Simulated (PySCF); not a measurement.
In(Cl)3(SH2) (Cl3H2InS), SMILES S.[Cl][In]([Cl])[Cl] (of its parts, which are bonded in the computed structure), neutral, multiplicity 1.

The structure is a stationary point at B3LYP-D3(BJ)/def2-SVP. The structure was generated by enumeration; whether it is a known compound was not checked. The def2 effective core potentials stand for the cores of In; spin–orbit coupling is left out.

Calculation: PBE/def2-TZVP (PySCF).

Symmetry labels are those of the subgroup Cs that the program uses (full group Cs).

Question: List the valence orbital energies around the gap with their symmetry. (The exact figures need the calculation; the answer reports its results.)

Answer: 
```csv
orbital,symmetry,energy (eV)
HOMO−7,A",-8.90
HOMO−6,A',-8.82
HOMO−5,A",-7.68
HOMO−4,A',-7.68
HOMO−3,A',-7.66
HOMO−2,A',-7.62
HOMO−1,A",-7.61
HOMO,A",-7.50
LUMO,A',-3.34
LUMO+1,A",-2.09
LUMO+2,A',-1.44
LUMO+3,A',-1.22
```
